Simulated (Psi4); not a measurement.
C₂H₉AlS, singlet, geometry from GFN2-xTB (such geometries of metal compounds can be far from the true shape); MP2/6-311+G(2d,p) in Psi4.

The Psi4 input:
```
memory 2 GB

molecule mol {
0 1
  Al    0.853307    0.170104   -0.244521
  H     1.556468   -1.164593   -0.652497
  C     1.225048    0.910943    1.566257
  H     1.996498    1.689682    1.551374
  H     1.599810    0.132023    2.242639
  H     0.358856    1.359367    2.069882
  C    -0.016161    1.147936   -1.762825
  H     0.693700    1.870961   -2.181880
  H    -0.912927    1.733956   -1.520068
  H    -0.292380    0.496756   -2.603677
  S    -1.253015   -1.178421    0.390170
  H    -2.061956   -0.176466    0.059790
  H    -1.236151   -1.651577   -0.850107
}

set basis 6-311+g(2d,p)
set reference rhf
set freeze_core true

energy('mp2')
print_variables()
```

What does Psi4 print? Leave out banner, timings and long lists.


```
    SCF Algorithm Type (re)set to DF.

   => Loading Basis Set <=

    Name: 6-311+G(2D,P)
    Role: ORBITAL
    Keyword: BASIS

         ---------------------------------------------------------
                                   SCF
               by Justin Turney, Rob Parrish, Andy Simmonett
                          and Daniel G. A. Smith
                              RHF Reference
         ---------------------------------------------------------

  ==> Geometry <==

    Molecular point group: c1
    Full point group: C1

    Geometry (in Angstrom), charge = 0, multiplicity = 1:

       Center              X                  Y                   Z               Mass
    ------------   -----------------  -----------------  -----------------  -----------------
         AL           0.862175003897     0.214186670515    -0.262112965075    26.981538530000
         H            1.565336003897    -1.120510329485    -0.670088965075     1.007825032230
         C            1.233916003897     0.955025670515     1.548665034925    12.000000000000
         H            2.005366003897     1.733764670515     1.533782034925     1.007825032230
         H            1.608678003897     0.176105670515     2.225047034925     1.007825032230
         H            0.367724003897     1.403449670515     2.052290034925     1.007825032230
         C           -0.007292996103     1.192018670515    -1.780416965075    12.000000000000
         H            0.702568003897     1.915043670515    -2.199471965075     1.007825032230
         H           -0.904058996103     1.778038670515    -1.537659965075     1.007825032230
         H           -0.283511996103     0.540838670515    -2.621268965075     1.007825032230
         S           -1.244146996103    -1.134338329485     0.372578034925    31.972071174400
         H           -2.053087996103    -0.132383329485     0.042198034925     1.007825032230
         H           -1.227282996103    -1.607494329485    -0.867698965075     1.007825032230

  Running in c1 symmetry.

  Rotational constants: A =      0.13439  B =      0.09136  C =      0.06204 [cm^-1]
  Rotational constants: A =   4028.81754  B =   2738.87644  C =   1859.82551 [MHz]
  Nuclear repulsion =  206.613134994868005

  Charge       = 0
  Multiplicity = 1
  Electrons    = 50
  Nalpha       = 25
  Nbeta        = 25

  ==> Algorithm <==

  SCF Algorithm Type is DF.
  DIIS enabled.
  MOM disabled.
  Fractional occupation disabled.
  Guess Type is SAD.
  Energy threshold   = 1.00e-08
  Density threshold  = 1.00e-08
  Integral threshold = 1.00e-12

  ==> Primary Basis <==

  Basis Set: 6-311+G(2D,P)
    Blend: 6-311+G(2D,P)
    Number of shells: 88
    Number of basis functions: 178
    Number of Cartesian functions: 186
    Spherical Harmonics?: true
    Max angular momentum: 2

   => Loading Basis Set <=

    Name: (6-311+G(2D,P) AUX)
    Role: JKFIT
    Keyword: DF_BASIS_SCF

  ==> Integral Setup <==

  SCF_SUBTYPE=INCORE selected. In-core MEM_DF algorithm will be used.
  Using in-core AOs.

  ==> MemDFJK: Density-Fitted J/K Matrices <==

    J tasked:                   Yes
    K tasked:                   Yes
    wK tasked:                   No
    Algorithm:                 Core
    Schwarz Cutoff:           1E-12
    Mask sparsity (%):       5.3339
    Fitting Condition:        1E-10

   => Auxiliary Basis Set <=

  Basis Set: (6-311+G(2D,P) AUX)
    Blend: HEAVY-AUG-CC-PVTZ-JKFIT
    Number of shells: 234
    Number of basis functions: 770
    Number of Cartesian functions: 937
    Spherical Harmonics?: true
    Max angular momentum: 4

  Minimum eigenvalue in the overlap matrix is 2.4751584905E-04.
  Reciprocal condition number of the overlap matrix is 2.6382619993E-05.
    Using symmetric orthogonalization.

  ==> Pre-Iterations <==

  SCF Guess: Superposition of Atomic Densities via on-the-fly atomic UHF (no occupation information).

   -------------------------
    Irrep   Nso     Nmo
   -------------------------
     A        178     178
[...]

  ==> Post-Iterations <==

    Orbital Energies [Eh]
    ---------------------

    Doubly Occupied:

[...]
      25A     -0.384990

    Virtual:

[...]
    Final Occupation by Irrep:
              A
    DOCC [    25 ]
    NA   [    25 ]
    NB   [    25 ]

  @DF-RHF Final Energy:  -720.46699185555212

   => Energetics <=

    Nuclear Repulsion Energy =            206.6131349948680054
    One-Electron Energy =               -1406.0751510714312644
    Two-Electron Energy =                 478.9950242210110787
    Total Energy =                       -720.4669918555521235

Computation Completed

Properties will be evaluated at   0.000000,   0.000000,   0.000000 [a0]

Properties computed using the SCF density matrix

 Multipole Moments:

 ------------------------------------------------------------------------------------
     Multipole            Electronic (a.u.)      Nuclear  (a.u.)        Total (a.u.)
 ------------------------------------------------------------------------------------

 L = 1.  Multiply by 2.5417464519 to convert [e a0] to [Debye]
 Dipole X            :         -1.8466177            0.8378879           -1.0087298
 Dipole Y            :         -4.3339524            4.1652068           -0.1687456
 Dipole Z            :          1.5986251           -1.6622092           -0.0635841
 Magnitude           :                                                    1.0247213

 ------------------------------------------------------------------------------------

  //>>>>>>>>>>>>>>>>>>>>>>>>>>>>>>>>>>>//
  //               DFMP2               //
  //<<<<<<<<<<<<<<<<<<<<<<<<<<<<<<<<<<<//

   => Loading Basis Set <=

    Name: (6-311+G(2D,P) AUX)
    Role: RIFIT
    Keyword: DF_BASIS_MP2

	 --------------------------------------------------------
	                          DF-MP2
	      2nd-Order Density-Fitted Moller-Plesset Theory

	        Rob Parrish, Justin Turney, Andy Simmonett,
	           Ed Hohenstein, and C. David Sherrill
	 --------------------------------------------------------

   => Auxiliary Basis Set <=

  Basis Set: (6-311+G(2D,P) AUX)
    Blend: HEAVY-AUG-CC-PVTZ-RI
    Number of shells: 220
    Number of basis functions: 776
    Number of Cartesian functions: 969
    Spherical Harmonics?: true
    Max angular momentum: 4

	 --------------------------------------------------------
	                 NBF =   178, NAUX =   776
	 --------------------------------------------------------
	   CLASS    FOCC     OCC    AOCC    AVIR     VIR    FVIR
	   PAIRS      12      25      13     153     153       0
	 --------------------------------------------------------

	-----------------------------------------------------------
	 ==================> DF-MP2 Energies <====================
	-----------------------------------------------------------
	 Reference Energy          =    -720.4669918555521235 [Eh]
	 Singles Energy            =      -0.0000000000000000 [Eh]
	 Same-Spin Energy          =      -0.1215942818419374 [Eh]
	 Opposite-Spin Energy      =      -0.4506049613985283 [Eh]
	 Correlation Energy        =      -0.5721992432404657 [Eh]
	 Total Energy              =    -721.0391910987925712 [Eh]
	-----------------------------------------------------------
	 ================> DF-SCS-MP2 Energies <==================
	-----------------------------------------------------------
	 SCS Same-Spin Scale       =       0.3333333333333333 [-]
	 SCS Opposite-Spin Scale   =       1.2000000000000000 [-]
	 SCS Same-Spin Energy      =      -0.0405314272806458 [Eh]
	 SCS Opposite-Spin Energy  =      -0.5407259536782340 [Eh]
	 SCS Correlation Energy    =      -0.5812573809588797 [Eh]
	 SCS Total Energy          =    -721.0482492365109692 [Eh]
	-----------------------------------------------------------

  Variable Map:
  ----------------------------------------------------------------------------
[...]
  Array Variable Map:
  ----------------------------------------------------------------------------
[...]
[...]
```
